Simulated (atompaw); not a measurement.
# tantalum: PAW (atompaw) pseudisation with PBEsol, scalar-relativistic reference atom.

The input file (atompaw 4.2.0.5):

```
Ta 73
GGA-PBESOL scalarrelativistic loggrid 2001 logderivrange -5 5 251
6 6 5 4 0 0
6 0 1
6 1 0
5 2 3
0 0 0
c
c
c
c
c
v
c
c
c
v
v
c
c
v
c
2
2.65 2.00 2.15 1.75
y
3.7
n
n
y
2.25
n
custom rrkj gramschmidtortho sinc
3 0 troulliermartins
2.65
2.65
1.60
2.65
2.60
2.65
PWSCFOUT
UPFDX 0.0125d0 UPFXMIN -7.d0 UPFZMESH 73.d0
END
```

Command:

```bash
atompaw < Ta.input > Ta.log
```

Output (summary file):

```
Completed calculations for Ta (AE)

 Exchange-correlation type: GGA, Perdew-Burke-Ernzerhof modified (PBEsol)

 Radial integration grid is logarithmic
 r0 =   9.3554737E-05 h =   6.8294958E-03   n =      2001 rmax =   8.0000000E+01

 Scalar relativistic calculation

 AEatom converged in  46 iterations
   nz     =  73.00
   delta  =       3.739491606074E-16

 All Electron Orbital energies:
  n  l      occupancy      energy
  1  0      2.0000000E+00 -4.9504415E+03
  2  0      2.0000000E+00 -8.5099559E+02
  3  0      2.0000000E+00 -1.9534122E+02
  4  0      2.0000000E+00 -4.0226204E+01
  5  0      2.0000000E+00 -5.8987683E+00
  6  0      1.0000000E+00 -8.5696954E-01
  2  1      6.0000000E+00 -7.4586476E+02
  3  1      6.0000000E+00 -1.6407868E+02
  4  1      6.0000000E+00 -2.9970951E+01
  5  1      6.0000000E+00 -3.4293727E+00
  6  1      0.0000000E+00 -4.8401311E-01
  3  2      1.0000000E+01 -1.2759941E+02
  4  2      1.0000000E+01 -1.6850167E+01
  5  2      3.0000000E+00 -7.7416903E-01
  4  3      1.4000000E+01 -2.3487223E+00

 Total energy
   Total                    :   -31199.19341506194905

 ---
 Completed calculations for Ta (SC)

 Exchange-correlation type: GGA, Perdew-Burke-Ernzerhof modified (PBEsol)

 Radial integration grid is logarithmic
 r0 =   9.3554737E-05 h =   6.8294958E-03   n =      2001 rmax =   8.0000000E+01

 Scalar relativistic calculation

 SCatom converged in   3 iterations
   nz     =  73.00
   delta  =       7.052993247280E-17

 Valence Electron Orbital energies:
  n  l      occupancy      energy
   6  0      1.0000000E+00 -8.5696954E-01
   5  1      6.0000000E+00 -3.4293727E+00
   6  1      0.0000000E+00 -4.8401311E-01
   5  2      3.0000000E+00 -7.7416903E-01

 Total energy
   Total                    :   -31199.19341506692581
   Valence                  :     -680.85319563361406

 PAW parameters:
       lmax =            2
         rc =    2.6668654622231638
        irc =         1503
   rc_shape =    2.0018130989977503
    rc_vloc =    2.1579984657412172
    rc_core =    1.7581927292924693
   Vloc: Norm-conserving Troullier-Martins with l= 3;e=   0.0000E+00
   Projector type: RRKJ pseudization + Gram-Schmidt ortho.
   Sinc^2 compensation charge shape zeroed at   2.0018E+00

 Number of basis functions     6
 No.   n  nodes  l      Energy         Cp coeff         Occ
  1    6    5    0   -0.8569695E+00  0.1000000E+01  0.1000000E+01
  2  999    6    0    0.3700000E+01  0.6238949E+00  0.0000000E+00
  3    5    3    1   -0.3429373E+01  0.1000000E+01  0.6000000E+01
  4    6    4    1   -0.4840131E+00  0.1055346E+01  0.0000000E+00
  5    5    2    2   -0.7741690E+00  0.1000000E+01  0.3000000E+01
  6  999    3    2    0.2250000E+01 -0.3103251E+01  0.0000000E+00

 Eigenvalues of overlap operator (in the basis of projectors):
    1        4.10572443E-01
    2        9.22707497E-01
    3        2.19836836E+00
    4        3.90809713E+00
    5        3.65054615E+02
    6        1.03794383E+04

 Orbital leakage outside PAW augmentation regions
   orb  is_core?  %out_of_sphere
   1 0    T           0.00
   2 0    T           0.00
   3 0    T           0.00
   4 0    T           0.00
   5 0    T           0.12
   6 0    F          61.96
   2 1    T           0.00
   3 1    T          -0.00
   4 1    T           0.00
   5 1    F           0.99
   6 1    F          85.54
   3 2    T           0.00
   4 2    T           0.00
   5 2    F          22.67
   4 3    T           0.06

 Summary of PAW energies
   Total valence energy     :   -680.85129589747874
   Smooth energy            :     13.65958390426196
   One center               :   -694.51087980174066
   Smooth kinetic           :     33.99471019979337
   Vloc energy              :    -22.17615462364165
   Smooth exch-corr         :    -14.96233934708247
   One-center xc            :   -605.55017663753631
```

Note: ghost state, extra bound levels that the all-electron valence spectrum of the same l lacks: s at -108.3 eV. A true bound ghost makes a file unfit for plane-wave use.

The run took about 18 s on one core of a shared server CPU.
